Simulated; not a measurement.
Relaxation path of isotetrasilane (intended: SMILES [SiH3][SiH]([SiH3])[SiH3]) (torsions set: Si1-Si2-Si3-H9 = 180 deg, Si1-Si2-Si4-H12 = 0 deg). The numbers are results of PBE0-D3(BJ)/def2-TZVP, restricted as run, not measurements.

SMILES: [SiH3][SiH]([SiH3])[SiH3]
```xyz
14

Si    -0.0016     2.0900    -0.7694
Si     0.0479     0.1562     0.5269
Si     1.9192    -1.1542     0.0773
Si    -1.9501    -1.0277     0.4082
H      1.2170     2.8956    -0.6709
H     -0.1565     1.7471    -2.1857
H     -1.1113     2.9882    -0.4398
H      0.1858     0.6045     1.9347
H      1.9786    -2.3795     0.8785
H      3.1454    -0.4089     0.3742
H      2.0211    -1.5732    -1.3226
H     -2.9543    -0.4022    -0.4555
H     -1.7826    -2.3951    -0.0927
H     -2.5585    -1.1410     1.7364
```
Charge 0, spin multiplicity 1.

Energy above the end point at the optimiser's evaluations (trial steps that it rejected included):

(evaluation, kcal/mol): (1, 3.33); (2, 1.31); (3, 0.85); (4, 0.79); (5, 0.75); (6, 0.74); (7, 0.67); (8, 0.65); (9, 0.58); (10, 0.39); (11, 0.30); (12, 0.22); (13, 0.12); (14, 0.15); (15, 0.09); (16, 0.06); (17, 0.03); (18, 0.01); (19, 0.01); (20, 0.01); (21, 0.00); (22, 0.00); (23, 0.00); (24, 0.00); (25, 0.00)

Distances along the way (Å):

| evaluation | Si1–H5 | Si3–H11 | Si4–H12 |
|---|---|---|---|
| 1 | 1.46 | 1.46 | 1.46 |
| 5 | 1.49 | 1.49 | 1.49 |
| 10 | 1.49 | 1.49 | 1.49 |
| 15 | 1.49 | 1.49 | 1.49 |
| 20 | 1.49 | 1.49 | 1.49 |
| 25 | 1.49 | 1.49 | 1.49 |

Outcome: the intended bonds are there; minimum (C3v).
